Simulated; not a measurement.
Cn17+, 95 electrons, occupied as [Hg] 5f(5/2: 6, 7/2: 7) 6p(1/2: 2, 3/2: 0) (not the ground configuration). All-electron calculation, Dirac Kohn-Sham, PBE, spin-unpolarised, spherical densities, finite nucleus; Fermi nuclear charge, rms radius 6.07 fm (estimated from 0.836 A^(1/3) + 0.57 fm). Program: a radial shooting solver on a logarithmic mesh with Libxc functionals.

Normalised radial functions P(r) = r R(r) (large component), r in bohr:

r,5d5/2,5f7/2
0.0009054,0.0000,0.0000
0.001208,0.0001,0.0000
0.001598,0.0002,0.0000
0.002114,0.0004,0.0000
0.002797,0.0008,0.0000
0.003731,0.0018,0.0000
0.004936,0.0038,0.0000
0.006531,0.0081,0.0001
0.008711,0.0171,0.0003
0.01153,0.0347,0.0009
0.01525,0.0680,0.0024
0.02034,0.1296,0.0064
0.02691,0.2283,0.0163
0.03561,0.3709,0.0392
0.04712,0.5372,0.0887
0.06284,0.6576,0.1880
0.08315,0.5918,0.3501
0.11,0.2220,0.5664
0.1467,-0.4125,0.7608
0.1942,-0.8829,0.7546
0.2569,-0.6876,0.3897
0.3426,0.2797,-0.3356
0.4533,1.2711,-1.0554
0.5998,1.5191,-1.3693
0.7936,1.0300,-1.1548
1.059,0.4076,-0.6516
1.401,0.0923,-0.2397
1.853,0.0101,-0.0501
2.472,0.0004,-0.0045
3.27,0.0000,-0.0002

5d5/2: eigenvalue -574.85 eV, 2 radial nodes at r = 0.123, 0.319 bohr, <r> = 0.595 bohr, 90 % of the charge inside 0.854 bohr. 5f7/2: eigenvalue -381.11 eV, 1 radial node at r = 0.303 bohr, <r> = 0.679 bohr, 90 % of the charge inside 1.00 bohr.

The run behind this took 0.14 s of wall time on one thread (processor not recorded).
